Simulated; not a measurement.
Nudged elastic band run: C2H10O2Si2

The input (input.yaml):

```yaml
crystal:
  periodic: [false, false, false]
  atoms:
    - { symbol: O, position_ang: [-0.094939, 2.044452, 2.655642] }
    - { symbol: C, position_ang: [-0.694376, 0.836683, 2.116853] }
    - { symbol: O, position_ang: [0.049982, 0.458352, 0.93376] }
    - { symbol: Si, position_ang: [-0.49882, -1.025773, 0.281072] }
    - { symbol: C, position_ang: [0.543191, -1.321326, -1.233258] }
    - { symbol: Si, position_ang: [0.891148, 0.225489, -2.226251] }
    - { symbol: H, position_ang: [-0.01043, 2.611354, 1.808842] }
    - { symbol: H, position_ang: [-0.640322, 0.079817, 2.938242] }
    - { symbol: H, position_ang: [-1.783179, 0.991917, 1.873949] }
    - { symbol: H, position_ang: [-1.897123, -0.918733, -0.067125] }
    - { symbol: H, position_ang: [-0.364443, -2.083056, 1.256363] }
    - { symbol: H, position_ang: [0.037854, -2.052037, -1.871595] }
    - { symbol: H, position_ang: [1.493446, -1.775467, -0.939263] }
    - { symbol: H, position_ang: [1.753524, 1.113158, -1.493544] }
    - { symbol: H, position_ang: [1.531286, -0.118249, -3.468605] }
    - { symbol: H, position_ang: [-0.3399, 0.910719, -2.520682] }
magnetization:
  spin_polarized: true
basis:
  gaussian: { orbitals: STO-3G }
hamiltonian:
  xc: cam_b3lyp
  dispersion: d4
neb:
  order_check: false
  images: 7
  f_tol: 0.05
  max_iterations: 37
  final_atoms:
    - { symbol: O, position_ang: [-1.15137408, 1.74142813, 1.36532145] }
    - { symbol: C, position_ang: [-0.3559836, 0.89756104, 2.16470101] }
    - { symbol: O, position_ang: [0.27762482, -0.18319633, 1.28641174] }
    - { symbol: Si, position_ang: [-1.15614908, -0.83037933, 0.16252595] }
    - { symbol: C, position_ang: [0.04974643, -1.22562469, -1.26482684] }
    - { symbol: Si, position_ang: [0.89661334, 0.26215409, -2.00669564] }
    - { symbol: H, position_ang: [-1.65179947, 0.97120387, 0.79535857] }
    - { symbol: H, position_ang: [0.45916713, 1.46485661, 2.66374037] }
    - { symbol: H, position_ang: [-0.89962617, 0.27563642, 2.9181914] }
    - { symbol: H, position_ang: [0.91014333, 0.33405751, 0.67753342] }
    - { symbol: H, position_ang: [-1.10742237, -2.13425102, 0.83165143] }
    - { symbol: H, position_ang: [-0.52664234, -1.71667147, -2.05504449] }
    - { symbol: H, position_ang: [0.81054018, -1.95096955, -0.95937855] }
    - { symbol: H, position_ang: [1.52158873, 1.01758054, -0.94132096] }
    - { symbol: H, position_ang: [1.93736992, -0.08776384, -2.93704315] }
    - { symbol: H, position_ang: [-0.03689778, 1.141678, -2.65672572] }
  initial_path:
    images:
      - { positions_ang: [[-0.094939, 2.044452, 2.655642], [-0.694376, 0.836683, 2.116853], [0.049982, 0.458352, 0.93376], [-0.49882, -1.025773, 0.281072], [0.543191, -1.321326, -1.233258], [0.891148, 0.225489, -2.226251], [-0.01043, 2.611354, 1.808842], [-0.640322, 0.079817, 2.938242], [-1.783179, 0.991917, 1.873949], [-1.897123, -0.918733, -0.067125], [-0.364443, -2.083056, 1.256363], [0.037854, -2.052037, -1.871595], [1.493446, -1.775467, -0.939263], [1.753524, 1.113158, -1.493544], [1.531286, -0.118249, -3.468605], [-0.3399, 0.910719, -2.520682]] }
      - { positions_ang: [[-0.08610153, 1.95683934, 2.72684117], [-0.72126004, 0.81268519, 2.13610353], [0.03134876, 0.43656168, 0.97138457], [-0.48650517, -0.9853771, 0.24347447], [0.57200536, -1.331632, -1.22832464], [0.8399811, 0.1792791, -2.27343949], [0.0025476, 2.57622404, 1.9325596], [-0.71416826, 0.0388655, 2.91973234], [-1.77598639, 1.03794202, 1.88223316], [-1.59260338, -0.59464576, -0.05136603], [-0.46424079, -2.07403203, 1.20030974], [0.11630228, -2.10763422, -1.81932083], [1.52129884, -1.70981788, -0.90465938], [1.60049102, 1.16194374, -1.57015546], [1.55060607, -0.17281998, -3.48139947], [-0.41681647, 0.75291837, -2.63957325]] }
      - { positions_ang: [[-0.07726406, 1.86922668, 2.79804034], [-0.74814407, 0.78868737, 2.15535406], [0.01271552, 0.41477136, 1.00900913], [-0.47419034, -0.9449812, 0.20587694], [0.60081972, -1.341938, -1.22339129], [0.78881419, 0.1330692, -2.32062799], [0.01552521, 2.54109407, 2.05627719], [-0.78801451, -0.002086, 2.90122268], [-1.76879379, 1.08396704, 1.89051732], [-1.28808376, -0.27055852, -0.03560707], [-0.56403857, -2.06500806, 1.14425648], [0.19475056, -2.16323144, -1.76704667], [1.54915168, -1.64416876, -0.87005576], [1.44745804, 1.21072947, -1.64676693], [1.56992614, -0.22739096, -3.49419395], [-0.49373295, 0.59511773, -2.7584645]] }
      - { positions_ang: [[-0.06842659, 1.78161402, 2.86923951], [-0.77502811, 0.76468956, 2.1746046], [-0.00591772, 0.39298104, 1.0466337], [-0.46187552, -0.9045853, 0.16827941], [0.62963408, -1.35224399, -1.21845793], [0.73764729, 0.0868593, -2.36781648], [0.02850281, 2.50596411, 2.17999479], [-0.86186077, -0.0430375, 2.88271302], [-1.76160118, 1.12999205, 1.89880148], [-0.98356415, 0.05352873, -0.0198481], [-0.66383636, -2.05598409, 1.08820323], [0.27319884, -2.21882865, -1.7147725], [1.57700453, -1.57851964, -0.83545214], [1.29442505, 1.25951521, -1.72337839], [1.58924621, -0.28196194, -3.50698842], [-0.57064942, 0.4373171, -2.87735575]] }
      - { positions_ang: [[-0.05958911, 1.69400135, 2.94043868], [-0.80191214, 0.74069174, 2.19385513], [-0.02455097, 0.37119072, 1.08425826], [-0.44956069, -0.8641894, 0.13068188], [0.65844844, -1.36254999, -1.21352457], [0.68648038, 0.0406494, -2.41500498], [0.04148042, 2.47083414, 2.30371238], [-0.93570702, -0.08398901, 2.86420336], [-1.75440857, 1.17601707, 1.90708564], [-0.67904453, 0.37761597, -0.00408913], [-0.76363415, -2.04696012, 1.03214997], [0.35164712, -2.27442587, -1.66249834], [1.60485737, -1.51287051, -0.80084852], [1.14139207, 1.30830095, -1.79998986], [1.60856628, -0.33653292, -3.5197829], [-0.6475659, 0.27951647, -2.996247]] }
      - { positions_ang: [[-0.33253536, 1.70585805, 2.54665937], [-0.69043001, 0.77990907, 2.1865666], [0.05099298, 0.23259396, 1.13479663], [-0.62620779, -0.85573688, 0.1386429], [0.50627294, -1.32831867, -1.22635014], [0.73901362, 0.09602557, -2.31292764], [-0.38183955, 2.09592658, 1.92662393], [-0.58698848, 0.3032224, 2.81408761], [-1.54071297, 0.95092191, 2.15986208], [-0.28174756, 0.36672635, 0.16631651], [-0.8495812, -2.06878284, 0.98202533], [0.13207476, -2.13498727, -1.76063487], [1.40627807, -1.62239527, -0.84048103], [1.23644124, 1.23562085, -1.58532263], [1.69076719, -0.27434065, -3.37409796], [-0.49489887, 0.49505685, -2.91136668]] }
      - { positions_ang: [[-0.6054816, 1.71771474, 2.15288006], [-0.57894787, 0.81912639, 2.17927807], [0.12653693, 0.0939972, 1.185335], [-0.80285489, -0.84728436, 0.14660391], [0.35409743, -1.29408734, -1.23917571], [0.79154686, 0.15140175, -2.21085031], [-0.80515952, 1.72101901, 1.54953548], [-0.23826995, 0.6904338, 2.76397186], [-1.32701737, 0.72582675, 2.41263852], [0.1155494, 0.35583674, 0.33672214], [-0.93552826, -2.09060557, 0.9319007], [-0.08749761, -1.99554867, -1.85877141], [1.20769877, -1.73192003, -0.88011354], [1.3314904, 1.16294074, -1.37065541], [1.7729681, -0.21214838, -3.22841303], [-0.34223184, 0.71059723, -2.82648636]] }
      - { positions_ang: [[-0.87842784, 1.72957143, 1.75910075], [-0.46746574, 0.85834372, 2.17198954], [0.20208088, -0.04459957, 1.23587337], [-0.97950199, -0.83883185, 0.15456493], [0.20192193, -1.25985602, -1.25200127], [0.8440801, 0.20677792, -2.10877297], [-1.2284795, 1.34611144, 1.17244703], [0.11044859, 1.0776452, 2.71385612], [-1.11332177, 0.50073159, 2.66541496], [0.51284637, 0.34494712, 0.50712778], [-1.02147531, -2.11242829, 0.88177607], [-0.30706997, -1.85611007, -1.95690795], [1.00911948, -1.84144479, -0.91974604], [1.42653957, 1.09026064, -1.15598818], [1.85516901, -0.14995611, -3.08272809], [-0.18956481, 0.92613762, -2.74160604]] }
      - { positions_ang: [[-1.15137408, 1.74142813, 1.36532145], [-0.3559836, 0.89756104, 2.16470101], [0.27762482, -0.18319633, 1.28641174], [-1.15614908, -0.83037933, 0.16252595], [0.04974643, -1.22562469, -1.26482684], [0.89661334, 0.26215409, -2.00669564], [-1.65179947, 0.97120387, 0.79535857], [0.45916713, 1.46485661, 2.66374037], [-0.89962617, 0.27563642, 2.9181914], [0.91014333, 0.33405751, 0.67753342], [-1.10742237, -2.13425102, 0.83165143], [-0.52664234, -1.71667147, -2.05504449], [0.81054018, -1.95096955, -0.95937855], [1.52158873, 1.01758054, -0.94132096], [1.93736992, -0.08776384, -2.93704315], [-0.03689778, 1.141678, -2.65672572]] }
```

Launched with:

```bash
$ dft run input.yaml --threads 1 --pin off --max-ram 2048MiB --backend cpu --events-out ev --progress --plain --runs-dir out
```

Output, in part (warnings, iteration lines, the closing report on the highest movable image, with atoms numbered from 0):

```
NEB end point (image 0): max|allowed force component| = 1.697e-2 eV/Å (the criterion of neb.relax_end_points is 1.000e-2)
NEB end point (image 8): max|allowed force component| = 1.793e-2 eV/Å (the criterion of neb.relax_end_points is 1.000e-2)
NEB iter   1: max|band force component| = 1.240e2 eV/Å  barrier→ = 52.6568 eV  barrier← = 50.4908 eV  Δτ_max = 0.2000 Å  (221 SCF iters)
NEB iter   2: max|band force component| = 2.533e1 eV/Å  barrier→ = 15.8566 eV  barrier← = 13.6907 eV  Δτ_max = 0.2000 Å  (212 SCF iters)
NEB iter   3: max|band force component| = 1.405e1 eV/Å  barrier→ = 8.4989 eV  barrier← = 6.3329 eV  Δτ_max = 0.2000 Å  (201 SCF iters)
NEB iter   4: max|band force component| = 6.167e0 eV/Å  barrier→ = 4.5339 eV  barrier← = 2.3679 eV  Δτ_max = 0.2000 Å  (197 SCF iters)
NEB iter   5: max|band force component| = 2.421e0 eV/Å  barrier→ = 3.3859 eV  barrier← = 1.2199 eV  Δτ_max = 0.2000 Å  (196 SCF iters)
NEB iter   6: max|band force component| = 1.889e0 eV/Å  barrier→ = 3.8077 eV  barrier← = 1.6418 eV  Δτ_max = 0.2000 Å  (195 SCF iters)
NEB iter   7: max|band force component| = 1.284e0 eV/Å  barrier→ = 4.4136 eV  barrier← = 2.2476 eV  Δτ_max = 0.1982 Å  (202 SCF iters)
NEB iter   8: max|band force component| = 2.662e0 eV/Å  barrier→ = 4.2463 eV  barrier← = 2.0803 eV  Δτ_max = 0.1001 Å  (196 SCF iters)
NEB iter   9: max|band force component| = 2.233e0 eV/Å  barrier→ = 3.9237 eV  barrier← = 1.7577 eV  Δτ_max = 0.1008 Å  (194 SCF iters)
NEB iter  10: max|band force component| = 3.329e0 eV/Å  barrier→ = 3.5848 eV  barrier← = 1.4189 eV  Δτ_max = 0.0502 Å  (186 SCF iters)
NEB iter  11: max|band force component| = 1.413e0 eV/Å  barrier→ = 3.3717 eV  barrier← = 1.2057 eV  Δτ_max = 0.0985 Å  (188 SCF iters)
NEB iter  12: max|band force component| = 1.342e0 eV/Å  barrier→ = 3.1495 eV  barrier← = 0.9835 eV  Δτ_max = 0.1905 Å  (189 SCF iters)
NEB iter  13: max|band force component| = 1.333e0 eV/Å  barrier→ = 2.8594 eV  barrier← = 0.6934 eV  Δτ_max = 0.1616 Å  (200 SCF iters)
NEB iter  14: max|band force component| = 9.239e-1 eV/Å  barrier→ = 2.8432 eV  barrier← = 0.6772 eV  Δτ_max = 0.1065 Å  (194 SCF iters)
NEB iter  15: max|band force component| = 2.974e0 eV/Å  barrier→ = 2.7863 eV  barrier← = 0.6203 eV  CI = image 3  Δτ_max = 0.1980 Å  (194 SCF iters)
NEB iter  16: max|band force component| = 2.712e0 eV/Å  barrier→ = 3.0353 eV  barrier← = 0.8694 eV  CI = image 3  Δτ_max = 0.1999 Å  (194 SCF iters)
NEB iter  17: max|band force component| = 1.571e0 eV/Å  barrier→ = 3.6175 eV  barrier← = 1.4515 eV  CI = image 3  Δτ_max = 0.1999 Å  (199 SCF iters)
NEB iter  18: max|band force component| = 9.550e-1 eV/Å  barrier→ = 3.7415 eV  barrier← = 1.5755 eV  CI = image 3  Δτ_max = 0.1972 Å  (199 SCF iters)
NEB iter  19: max|band force component| = 6.210e-1 eV/Å  barrier→ = 3.7058 eV  barrier← = 1.5399 eV  CI = image 3  Δτ_max = 0.2000 Å  (193 SCF iters)
NEB iter  20: max|band force component| = 4.329e-1 eV/Å  barrier→ = 3.6748 eV  barrier← = 1.5088 eV  CI = image 3  Δτ_max = 0.1272 Å  (190 SCF iters)
NEB iter  21: max|band force component| = 3.211e-1 eV/Å  barrier→ = 3.6547 eV  barrier← = 1.4887 eV  CI = image 3  Δτ_max = 0.0760 Å  (190 SCF iters)
NEB iter  22: max|band force component| = 1.961e-1 eV/Å  barrier→ = 3.6491 eV  barrier← = 1.4831 eV  CI = image 3  Δτ_max = 0.0355 Å  (193 SCF iters)
NEB iter  23: max|band force component| = 9.251e-2 eV/Å  barrier→ = 3.6451 eV  barrier← = 1.4791 eV  CI = image 3  Δτ_max = 0.0629 Å  (182 SCF iters)
NEB iter  24: max|band force component| = 1.252e-1 eV/Å  barrier→ = 3.6439 eV  barrier← = 1.4779 eV  CI = image 3  Δτ_max = 0.0316 Å  (186 SCF iters)
NEB iter  25: max|band force component| = 6.110e-2 eV/Å  barrier→ = 3.6428 eV  barrier← = 1.4768 eV  CI = image 3  Δτ_max = 0.0630 Å  (181 SCF iters)
NEB iter  26: max|band force component| = 5.224e-2 eV/Å  barrier→ = 3.6426 eV  barrier← = 1.4767 eV  CI = image 3  Δτ_max = 0.0394 Å  (178 SCF iters)
NEB iter  27: max|band force component| = 4.076e-2 eV/Å  barrier→ = 3.6424 eV  barrier← = 1.4764 eV  CI = image 3  Δτ_max = 0.0000 Å  (367 SCF iters)
Total energy: -21813.98590247 eV, -801.6491958651 hartree
Atom 0 at    -0.071033     1.855816     2.859886 Å, force     0.005689     0.006824     0.003390 eV/Å
Atom 1 at    -0.494680     0.624684     2.232503 Å, force    -0.011639    -0.007488     0.003219 eV/Å
Atom 2 at    -0.294180     0.701982     0.778400 Å, force     0.000202     0.009745    -0.009946 eV/Å
Atom 3 at    -1.002453    -0.804877    -0.127219 Å, force     0.005697    -0.006979    -0.003080 eV/Å
Atom 4 at     0.491819    -1.277752    -1.181271 Å, force    -0.006262     0.006942     0.008094 eV/Å
Atom 5 at     0.968023    -0.025073    -2.481247 Å, force     0.000428    -0.007107     0.004591 eV/Å
Atom 6 at    -0.696866     2.541018     2.431223 Å, force    -0.000916    -0.000934    -0.001908 eV/Å
Atom 7 at     0.146000    -0.182920     2.654984 Å, force     0.001594     0.000647     0.001123 eV/Å
Atom 8 at    -1.564071     0.376944     2.459781 Å, force     0.003654    -0.001725    -0.006123 eV/Å
Atom 9 at    -1.434989     0.690062     0.167638 Å, force     0.000975     0.001179     0.005777 eV/Å
Atom 10 at    -0.971098    -1.781200     0.955758 Å, force    -0.000196    -0.003705     0.000737 eV/Å
Atom 11 at     0.274804    -2.231878    -1.672555 Å, force    -0.000904     0.002063    -0.001883 eV/Å
Atom 12 at     1.349285    -1.462548    -0.525534 Å, force     0.001161    -0.001006    -0.004937 eV/Å
Atom 13 at     1.222733     1.257520    -1.881544 Å, force     0.000629    -0.001202     0.001587 eV/Å
Atom 14 at     2.151225    -0.435353    -3.190870 Å, force    -0.000424     0.000553    -0.001098 eV/Å
Atom 15 at    -0.097619     0.130876    -3.435535 Å, force     0.000311     0.002191     0.000457 eV/Å
Dipole moment:    -0.365992     0.011286     0.061107 e Å
```

The forces met the threshold. Neighbouring images differ by up to 3.6 eV, so the band resolves the path poorly. A vibrational analysis at the climbing image gives one clearly imaginary mode, 1325i cm⁻¹: a first-order saddle point. The orbitals stay closed-shell, which can raise the energy where a bond breaks towards radicals; this wasn't checked here. Limits of this set-up: minimal basis.

Final band (atoms are numbered from 1 in the order of the input):

```
image  path coordinate (Å)  energy (eV)  Si4–H10 (Å)  O3–H10 (Å)
    0                 0.00         0.00         1.44        2.59
    1                 1.39         0.01         1.45        2.59
    2                 2.77         0.09         1.44        2.54
    3                 4.16         3.64         1.58        1.29
    4                 5.57         2.74         2.48        1.02
    5                 6.97         2.68         2.54        1.02
    6                 8.38         2.53         2.49        1.02
    7                 9.78         2.23         2.43        1.02
    8                11.19         2.17         2.43        1.02
```

Time of the run: 23 min on 1 thread of Arm Neoverse V1, with other jobs on the host, peak memory 0.23 GiB.
